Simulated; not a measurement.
Reaction (ligand exchange at a Ga–N bond): `C[N]([SiH3])[GaH2]` + `CCNC` → `CC[N](C)[GaH2]` + `CN[SiH3]`

Program: an electronic-structure code. Geometries: PBE0-D4/def2-TZVP. ΔE: electronic, gas phase. CCSD(T)/CBS is the MP2 limit (def2-TZVPP, def2-QZVPP) plus CCSD(T) − MP2 in def2-TZVPP, frozen cores. DFT in def2-TZVPP. For Ga outer-core shells are correlated without core-valence functions, which leaves a few kJ/mol of doubt a bond. Scalar relativity is left out up to krypton. Each species was taken in one conformer, which may not be the lowest.

| level | ΔE (kcal/mol) |
| --- | --- |
| LDA (SPW92) | 0.3 |
| BHLYP-D4 | 2.8 |
| ωB97M-V | 2.4 |
| BHLYP | 2.9 |
| RPA@PBE/def2-TZVPP | 2.5 |
| HF/def2-SVP | 4.2 |
| HF/def2-TZVPP | 4.4 |
| CCSD(T)/def2-TZVPP | 2.5 |

(1) What does CCSD(T)/CBS give? (Estimate.)

Largest T1 diagnostic among the species: 0.014.

Results:

(1) The calculation gave: +2.2 kcal/mol. The listed levels differ from it by -1.9, 0.6, 0.2, 0.7, 0.3, 2.0, 2.2, 0.3 kcal/mol.

Leaving LDA and LC-ωPBE aside and taking each functional with its dispersion term where it has one, the values, not all of them listed here, spread over 1.2 kcal/mol, from BLYP-D4 to BHLYP-D4. LDA lies −1.7 kcal/mol from PBE without D4. In def2-TZVPP, CCSD(T) changes the Hartree–Fock value by −1.9 kcal/mol (the triples alone add −0.2 kcal/mol) and MP2 changes it by −2.0 kcal/mol.

CCSD(T)/CBS has its own doubt, a few kJ/mol and more with outer-core shells, so smaller differences from it don't rank the levels.

Wall times of runs on species here (10 to 15 atoms): BLYP-D4/def2-TZVPP single point (4 runs), 1.6 to 3 s each; BHLYP-D4/def2-TZVPP single point (4 runs), 2.6 to 4.6 s each; PBE0-D4/def2-TZVP relaxation (4 runs), 15 to 33 s each; PBE0-D4/def2-TZVP vibrational analysis (4 runs), 2 to 3.1 min each. They ran on 2 to 4 threads of Arm Neoverse V2 or Intel Xeon 6975P-C (where recorded). Some hosts were shared with other jobs. The program was a development build.
